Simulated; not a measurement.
The gradient vanishes at this geometry of SbFCl2.

```xyz
4

Sb    -0.1657     0.7530     0.0000
Cl    -0.7732    -0.6544     1.7906
Cl    -0.7732    -0.6544    -1.7906
F      1.7122     0.3082     0.0000
```
Charge 0, spin multiplicity 1.

A frequency calculation with PBE/def2-TZVP with def2 ECPs, restricted follows. What does it show?

Minimum. Vibrational wavenumbers (cm⁻¹): 115, 152, 170, 347, 361, 589.
